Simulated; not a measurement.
input.yaml

```yaml
crystal:
  periodic: [false, false, false]
  atoms:
    - { symbol: Sn, position_ang: [0.0, 0.0, 0.0] }
    - { symbol: H, position_ang: [0.0, 0.0, 2.09] }
    - { symbol: O, position_ang: [1.8483, 0.0, -0.6527] }
    - { symbol: H, position_ang: [2.1646, -0.9521, -0.7693] }
    - { symbol: Cl, position_ang: [-1.1351, 1.9666, -0.8025] }
    - { symbol: H, position_ang: [-0.8195, -1.4198, -0.5794] }
    - { symbol: O, position_ang: [0.8472, 1.9703, 0.7126] }
    - { symbol: Al, position_ang: [2.2479, 2.147, 1.7968] }
    - { symbol: H, position_ang: [3.104, 0.8989, 2.1748] }
    - { symbol: H, position_ang: [2.6192, 3.5499, 2.369] }
    - { symbol: H, position_ang: [0.4203, 0.9774, 1.9402] }
basis:
  gaussian: { orbitals: def2-SVP }
hamiltonian:
  xc: pbe
relax:
  f_tol: 0.15
  max_steps: 25
  restrain:
    - { distance: [0, 6], at: 3.16, k: 30.0 }
    - { distance: [10, 1], at: 1.86, k: 30.0 }
    - { distance: [0, 1], at: 1.74, k: 30.0 }
    - { distance: [10, 6], at: 1.01, k: 30.0 }
```

Command:

```bash
$ dft run input.yaml --threads 4 --pin off --max-ram 5120MiB --backend cpu --events-out ev --progress --plain --runs-dir out
```

Hardware: 4 threads of AMD EPYC 9R45 96-Core Processor (Zen 5), with other jobs on the host.

Q: Roughly how long does this run take, and how much memory?

A: 12 s, with a peak of 0.2 GiB, for 17 ionic steps.
